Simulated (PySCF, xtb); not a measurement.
CH7ClOSi3, SMILES Cl[Si@@H]1OC[SiH2][SiH2]1. One conformer was computed; it need not be the lowest.

Harmonic wavenumbers (cm⁻¹) from GFN2-xTB (xtb 6.7.1) at its own minimum, in rising order: 44, 83, 112, 198, 259, 320, 380, 389, 420, 444, 480, 502, 527, 549, 615, 632, 682, 697, 766, 771, 793, 816, 1094, 1203, 1274, 1478, 2184, 2194, 2208, 2217, 2305, 2894, 2945.

Q: What does PBE-D3(BJ)/def2-SVP run with PySCF give at its own minimum? (The exact figures need the calculation; the answer reports its results.)

A: 48, 119, 123, 247, 285, 340, 376, 397, 420, 464, 515, 537, 590, 602, 648, 707, 716, 751, 798, 825, 868, 889, 1043, 1202, 1224, 1404, 2151, 2159, 2166, 2180, 2206, 2946, 3030. Paired by order, the mean absolute difference is 41 cm⁻¹ and the zero-point energies are 46.4 and 47.1 kcal/mol.
